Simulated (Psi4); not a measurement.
Here is a job for Psi4.
```
memory 2 GB

molecule mol {
0 1
C     1.247602    0.545664   -0.003314
C     0.930822   -0.856959    0.503451
O    -0.159910   -1.431509   -0.194484
C    -1.079178   -0.471116   -0.683883
C    -1.099246    0.782410    0.183746
O     0.159910    1.431509    0.194484
H     2.096931    0.966806    0.539985
H     1.501618    0.498592   -1.072649
H     1.784703   -1.521487    0.351185
H     0.705205   -0.813945    1.579306
H    -0.818025   -0.196019   -1.716519
H    -2.060881   -0.950849   -0.687076
H    -1.820753    1.505531   -0.204094
H    -1.388798    0.511371    1.209863
}

set {
  basis sto-3g
  reference rhf
}

energy('mp3')
print_variables()
```

Q: Estimate the total energy that MP3/STO-3G (Psi4) returns for this input.

A: -604.604343 Ry

Q: Predict the MP2 correlation energy from MP3/STO-3G.

A: -0.2708 Eh

Q: Estimate the nuclear repulsion energy that MP3/STO-3G returns for this input.

A: 264.9418 Eh

Q: Predict the number of basis functions from MP3/STO-3G.

A: 38
